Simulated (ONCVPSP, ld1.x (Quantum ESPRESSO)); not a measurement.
Pseudopotentials across the periodic table

Generated with ld1.x 7.5 (TM, RRKJ, ultrasoft, PAW), atompaw 4.2 or ONCVPSP 4.0.1. The cutoff is in Ry: for ld1.x and atompaw files where the sum of valence levels is converged to 10 mRy in a Bessel basis, for ONCV files where the hardest occupied wave has 1 mHa per electron of residual kinetic energy. The error is the largest all-electron minus pseudo excitation energy over each file’s own four to seven test configurations (ionisations up to +4, promotions, holes and added fractions of an electron), all of which were solved. The labels leave out finer settings (local radius, basis sizes, second energies), which also bear on the numbers. Spin-polarised tests are not counted. The rows are a selection from randomly drawn settings: files with unsolved tests, undetermined cutoffs or missed reference levels are left out.

A true bound ghost makes a file unfit for plane-wave use even where its test errors are small: the radial tests pick states by their node count and pass the ghost by.

| element | potential | cutoff (Ry) | largest error (meV) | bound ghosts |
| --- | --- | --- | --- | --- |
| B | ONCV, PBE, scalar-relativistic, rc 1.10/2.80/2.25 (spd), local smoothed, core correction yes, reference 2s2 2p1, qcut 6.2/4.5/4.3, projectors 2/1/2 | 25 | +267 | none |
| C | TM semilocal, revPBE, non-relativistic, rc 1.10/2.90 (sp), local s, core correction no, reference 2s2 2p2 | 35 | +1793 | none |
| F | ONCV, LDA (Perdew-Zunger), scalar-relativistic, rc 0.55/1.15/1.25 (spd), local smoothed, core correction yes, reference 2s2 2p5, qcut 9.6/11.2/7.4, projectors 1/3/2 | 119 | +1121 | none |
| Cr | PAW, PBEsol, scalar-relativistic, rc 2.65/1.40/1.40 (spd), local smoothed, core correction yes, reference 3p6 3d4 4s2 4p0 | 50 | -21 | none |
| Re | ONCV, PBE, non-relativistic, rc 1.80/1.25/1.85/1.75 (spdf), local smoothed, core correction yes, reference 5s2 5p6 5d5 6s1, qcut 7/5.3/5.6/7.3, projectors 2/2/2/2 | 170 | -25 | f |
| Pa | RRKJ, PBE, scalar-relativistic, rc 2.80/4.00/3.95/1.95 (spdf), local s, core correction yes, reference 5f2 6d1 7s2 7p0 | 50 | -315 | none |

Q: Fill in the row for Ru: ONCV, PBEsol, scalar-relativistic, rc 1.70/1.65/1.60 (spd), local smoothed, core correction no, reference 4s2 4p6 4d7, qcut 9/10.1/5.9, projectors 2/3/2.

A: cutoff 84 Ry, largest error -61 meV, bound ghosts: none.

Q: Fill in the row for Se: ONCV, Wu-Cohen, scalar-relativistic, rc 1.55/1.55/1.05/1.35 (spdf), local smoothed, core correction yes, reference 3d10 4s2 4p3.75, qcut 3.7/4.4/15.5/9.1, projectors 2/1/2/2.

A: cutoff 196 Ry, largest error +44 meV, bound ghosts: s.

Q: Fill in the row for Hf: TM semilocal, PBEsol, scalar-relativistic, rc 2.15/1.60/2.85 (spd), local p, core correction yes, reference 5p6 5d3 6s1 6p0.

A: cutoff 45 Ry, largest error -108 meV, bound ghosts: none.

Run times: 9 timed runs behind this took 2.5 to 4.8 s of wall time each (median 3.5 s), on one thread (processor not recorded).
